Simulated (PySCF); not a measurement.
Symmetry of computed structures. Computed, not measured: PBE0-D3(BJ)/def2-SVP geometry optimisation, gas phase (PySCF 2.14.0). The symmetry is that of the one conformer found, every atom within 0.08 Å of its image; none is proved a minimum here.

(1) What symmetry has `[NH2][Co][NH2]` (Co(NH2)2) [quartet]?

(2) Point group, rotor type and polarity of `[CH3:1][O:2][c:3]1[cH:4][cH:5][c:6]([CH:7]=[O:8])[cH:9][cH:10]1` with C1–O2–C3–C4 -1°, C5–C6–C7–O8 0°, H–C1–O2–C3 -61° (nearest H)?

(3) Point group, rotor type and polarity of `[CH3:1][C:2](=[O:3])[c:4]1[cH:5][cH:6][c:7]([OH:8])[cH:9][cH:10]1` with C1–C2–C4–C5 180°, C6–C7–O8–H 0°, H–C1–C2–O3 0° (nearest H)?

(4) `[F:1][CH2:2][C@@H:3]([SiH3:4])[CH2:5][SiH3:6]` with F1–C2–C3–Si4 172°, C2–C3–C5–Si6 58°: symmetry, top, dipole?

(5) What symmetry has `N=C=N` (diiminomethane)?

Results:

(1) D2d; prolate symmetric top; symmetry number 4; 8 operations, which sort the 7 atoms into 3 sets; dipole forbidden by symmetry (computed 0.01 D); A, B, C = 185745, 4328, 4327 MHz.

(2) Cs; near-prolate asymmetric top; symmetry number 1; 2 operations, which sort the 18 atoms into 17 sets; dipole 3.94 D, in the ab plane, which is the mirror; A, B, C = 4163, 721.0, 617.0 MHz.

(3) Cs; near-prolate asymmetric top; symmetry number 1; 2 operations, which sort the 18 atoms into 17 sets; dipole 2.66 D, in the ab plane, which is the mirror.

(4) C1; asymmetric top; symmetry number 1; this conformer is chiral (no improper operation); dipole 1.80 D; A, B, C = 3148, 1304, 973.1 MHz.

(5) C2h; near-prolate asymmetric top; symmetry number 2; 4 operations, which sort the 5 atoms into 3 sets; dipole forbidden by symmetry (computed 0.00 D); A, B, C = 553333, 10398, 10206 MHz.

For an open-shell metal species like this, the optimisation's SCF solution wasn't tested for stability and no frequencies at its level were run, so a lower state or another shape may exist.

Cost: 5 timed runs behind this (PBE0-D3(BJ)/def2-SVP geometry optimisation; inputs of 5 to 18 atoms) took 3.4 to 85 s of wall time each (median 54 s), on one thread of AMD EPYC 7B13 or Arm Neoverse V2 (where recorded). Some hosts were shared with other jobs, which can slow a run.
